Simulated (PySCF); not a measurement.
C₂HCl₂, charge +1, multiplicity 1. Atoms are numbered in the order given.

```xyz
5

Cl    -0.1872    -2.0600     0.0000
C      0.3092    -0.5809     0.0000
C      0.7354     0.6464     0.0000
Cl    -0.2893     1.9900     0.0000
H      1.8325     0.7958     0.0000
```
Charge +1, spin multiplicity 1.

The structure is a stationary point at PBE0-D3(BJ)/def2-SVP. The multiplicity is an assumed one; other spin states were not compared. The isomer is the one that the SMILES or the coordinates give; other isomers of the formula were not compared.

All values below come from PySCF with PBE0-D3(BJ)/def2-SVP.

Frequencies are harmonic and unscaled.

```json
[
 {"mode": "1", "ν (cm⁻¹)": "84", "IR (km/mol)": "2.5", "moving atoms (share of kinetic energy)": "Cl 64 %, C 34 %"},
 {"mode": "2", "ν (cm⁻¹)": "263", "IR (km/mol)": "6.6", "moving atoms (share of kinetic energy)": "C 82 %, H 11 %"},
 {"mode": "3", "ν (cm⁻¹)": "494", "IR (km/mol)": "1.4", "moving atoms (share of kinetic energy)": "C 65 %, Cl 33 %"},
 {"mode": "4", "ν (cm⁻¹)": "730", "IR (km/mol)": "26.7", "moving atoms (share of kinetic energy)": "H 64 %, C 35 %"},
 {"mode": "5", "ν (cm⁻¹)": "737", "IR (km/mol)": "5.0", "moving atoms (share of kinetic energy)": "C 64 %, Cl 31 %"},
 {"mode": "6", "ν (cm⁻¹)": "937", "IR (km/mol)": "90.1", "moving atoms (share of kinetic energy)": "C 51 %, Cl 25 %, H 24 %"},
 {"mode": "7", "ν (cm⁻¹)": "1150", "IR (km/mol)": "7.1", "moving atoms (share of kinetic energy)": "H 70 %, C 26 %"},
 {"mode": "8", "ν (cm⁻¹)": "1880", "IR (km/mol)": "101.4", "moving atoms (share of kinetic energy)": "C 97 %"},
 {"mode": "9", "ν (cm⁻¹)": "3095", "IR (km/mol)": "155.9", "moving atoms (share of kinetic energy)": "H 92 %"}
]
```
